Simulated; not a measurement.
Reactions of CH$_{7}$FSi$_{2}$ (`F[SiH2]C[SiH3]`).

Gas-phase electronic energies from the program, PBE0-D4/def2-TZVP geometries. CCSD(T)/CBS adds triple-zeta CCSD(T) − MP2 to the extrapolated MP2 energy (def2 sets, frozen cores). This one scheme is used for every species, atoms too. DFT in def2-TZVPP. No spin–orbit coupling; open shells (•) take unrestricted orbitals. Bonds to Ga, Ge are less sure, by a few kJ/mol each and by 10 to 20 or more in all where they break to atoms, as the def2 sets lack core-valence functions. Scalar relativity is left out up to krypton. One conformer a species, not always the lowest.

| reaction | ωB97M-V (kJ/mol) | ωB97X-V (kJ/mol) | CCSD(T)/CBS(def2) (kJ/mol) |
| --- | --- | --- | --- |
| `F[SiH2]C[SiH3]` + H₂O → `OC[SiH2]F` + SiH₄ | 118 | 113 | 126 |
| `F[SiH2]C[SiH3]` + `NBO` → `NBOC[SiH2]F` + SiH₄ | 119 | 113 | 121 |
| `F[SiH2]C[SiH3]` → `C[SiH2]F` + `[SiH2]` | 234 | 248 | 239 |
| `F[SiH2]C[SiH3]` + `[NH2][AlH2]` → `F[SiH2][NH][AlH2]` + `C[SiH3]` | -67 | -66 | -67 |
| `F[SiH2]C[SiH3]` + `[GaH3]` → `[SiH3]C[SiH2][GaH2]` + H–F | 122 | 123 | 110 |
| `F[SiH2]C[SiH3]` + `[OH]`• → `F[SiH2]C[SiH2]`• + H₂O | -106 | -102 | -118 |
| `F[SiH2]C[SiH3]` + `[CH3]`• → `F[SiH2]C[SiH2]`• + CH₄ | -60 | -60 | -60 |
| `F[SiH2]C[SiH3]` + `CO[SiH](O)F` → `CO[SiH](F)O[SiH2]F` + `C[SiH3]` | -115 | -116 | -117 |
| `F[SiH2]C[SiH3]` → H• + `F[SiH2]C[SiH2]`• | 412 | 410 | 412 |
| `F[SiH2]C[SiH3]` + `[OH][GeH3]` → `F[SiH2][O][GeH3]` + `C[SiH3]` | -119 | -119 | -120 |

Largest T1 diagnostic: 0.014, for `[SiH2]`.

Wall times of runs on species here (2 to 13 atoms): PBE0-D4/def2-TZVPP single point (22 runs), 0.15 to 6 s each on 2 to 4 threads, plus one NVIDIA H100 GPU for 2 of the runs; PBE0-D4/def2-TZVP vibrational analysis (20 runs), 0.8 s to 4.1 min each on 2 to 4 threads. They ran on various AMD EPYC, Arm Neoverse and Intel Xeon processors (where recorded). Some hosts and some GPUs were shared, so the times are rough. The program was a development build.
